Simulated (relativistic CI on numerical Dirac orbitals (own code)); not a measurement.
**What each ingredient does to the levels of Sg LXX**

Base calculation: Dirac-Coulomb-Breit CI, separate exchange-only KLI orbitals for each configuration, model QED (radiative potential, 1s self-energy scaled to tabulated hydrogen-like ionisation energies), unscaled Slater integrals.

Configuration list (outside the closed core [Ar] 3d10): 4s2 4p6 4d, 4s2 4p6 4f, 4s2 4p5 4d2, 4s2 4p5 4d 4f, 4s 4p6 4d2, 4s 4p6 4d 4f, 4s2 4p6 5s, 4s2 4p6 5p, 4p6 4d3, 4p5 4d4, 4p5 4d3 4f, 4s 4p6 4f2, 4s 4p5 4f3, 4p6 4f3. Double excitations out of closed p, d and f shells are left out; levels of such configurations are missing from the list, as are those of other unlisted configurations, and high levels can miss mixing partners.

The lowest level and the first level of each name with at least 55 % of one term (blank where a level has no safe partner in the second run):

```csv
Level,Base (eV),Shift (eV)
4s2 4p6 4d 2D_3/2,0.000,0.000
4s2 4p6 4d 2D_5/2,124.552,-124.552
4s2 4p5 4d2 4D°_1/2,279.529,-40.088
4s2 4p5 4d2 4G°_9/2,399.602,-152.102
4s2 4p5 4d2 2H°_11/2,407.254,
4s2 4p5 4d2 2G°_9/2,420.763,
4s2 4p5 4d2 2P°_1/2,451.100,-190.387
4s2 4p6 4f 2F°_5/2,479.661,-132.132
4s2 4p6 4f 2F°_7/2,491.936,-144.407
4s2 4p5 4d2 4G°_11/2,523.421,
4s2 4p5 4d 4f 4G_5/2,713.623,-157.265
4s2 4p5 4d 4f 4D_1/2,730.714,-163.942
```

At this charge energies of transitions that change n are usually good to better than 1 %, and those within a shell (Δn = 0) to a few per cent.

Question: One thing was changed in a second run, which moved the levels as shown. Which?
A. QED terms removed
B. Breit term removed
C. configuration mixing switched off
D. valence Slater integrals scaled by 0.9
E. non-relativistic limit

Answer: E. Non-relativistic limit. Without relativity the fine structure collapses and s electrons lose their extra binding.

LS names give the leading component of a level, which can be under half, so a name can repeat, a term be missing and a line seem to break the LS rules.

Of two timed runs behind this, the shorter took 2 s of wall time and the longer 2.7 s, on one thread of Arm Neoverse N1. The hosts were shared with other jobs.
